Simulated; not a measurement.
Reactions of BH₆NO₂Si (`N[SiH](O)BO`).

Isolated molecules relaxed with PBE0-D4/def2-TZVP; ΔE leaves out vibrations. CCSD(T)/CBS adds triple-zeta CCSD(T) − MP2 to the extrapolated MP2 energy (def2 sets, frozen cores). This one scheme is used for every species. Functionals use def2-TZVPP. B3LYP here is the variant with VWN-RPA as its local correlation; programs differ in this. def2 core potentials past Kr. For Sb outer-core shells are correlated without core-valence functions, which leaves a few kJ/mol of doubt a bond. One conformer a species, not always the lowest.

```
                                                                             reaction  CCSD(T)/CBS(def2) (kJ/mol)
                                                         `N[SiH](O)BO` → `OBN[SiH2]O`                        -139
                            `N[SiH](O)BO` + `CSS[SiH3]` → `OBS[SiH3]` + `CS[SiH](N)O`                           ?
                       `N[SiH](O)BO` + `N[SiH](F)S` → `N[Si@H](F)S[Si@@H](N)O` + `BO`                        -116
                                            `N[SiH](O)BO` + H₂S → `N[SiH](O)S` + `BO`                        -101
                                                     `N[SiH](O)BO` → `OBO` + `N[SiH]`                          93
                                        `N[SiH](O)BO` + `CCl` → `BO` + `N[SiH](O)CCl`                         -37
                        `N[SiH](O)BO` + `N[SiH](N)O` → `N[Si@H](O)[Si@H](N)O` + `NBO`                           ?
                          `N[SiH](O)BO` + `[SH][SbH2]` → `O[BH][SbH2]` + `N[SiH](O)S`                           ?
                                            `N[SiH](O)BO` + CH₄ → `C[SiH](O)BO` + NH₃                          67
`N[SiH](O)BO` + `N[Si@H](F)S[Si@@H](N)Cl` → `N[Si@H](F)S[Si@@H](N)O` + `N[SiH](Cl)BO`                         -27
```

Task: Fill in the missing values. (An estimate is asked.)

Result: The calculation gave: `N[SiH](O)BO` + `CSS[SiH3]` → `OBS[SiH3]` + `CS[SiH](N)O`: -193.2 kJ/mol; `N[SiH](O)BO` + `N[SiH](N)O` → `N[Si@H](O)[Si@H](N)O` + `NBO`: -55.7 kJ/mol; `N[SiH](O)BO` + `[SH][SbH2]` → `O[BH][SbH2]` + `N[SiH](O)S`: -60.4 kJ/mol.

Largest T1 diagnostic: 0.015, for `N[SiH]`.

Wall-clock times of runs on species here (3 to 14 atoms): PBE0-D4/def2-TZVPP single point (24 runs), 0.25 to 12 s each on 2 to 4 threads, plus one NVIDIA H100 GPU for 3 of the runs; PBE0-D4/def2-TZVP relaxation (24 runs), 0.6 s to 2.6 min each on 2 to 4 threads, plus one NVIDIA H100 GPU for 3 of the runs; CCSD(T)/def2-TZVPP single point (24 runs), 0.3 s to 4 min each on 2 to 4 threads, plus one NVIDIA H100 GPU for 3 of the runs; PBE0-D4/def2-TZVP vibrational analysis (16 runs), 1.7 s to 3 min each on 2 to 4 threads. They ran on various AMD EPYC and Arm Neoverse processors (where recorded). Some hosts and some GPUs were shared, and the program was a development build.
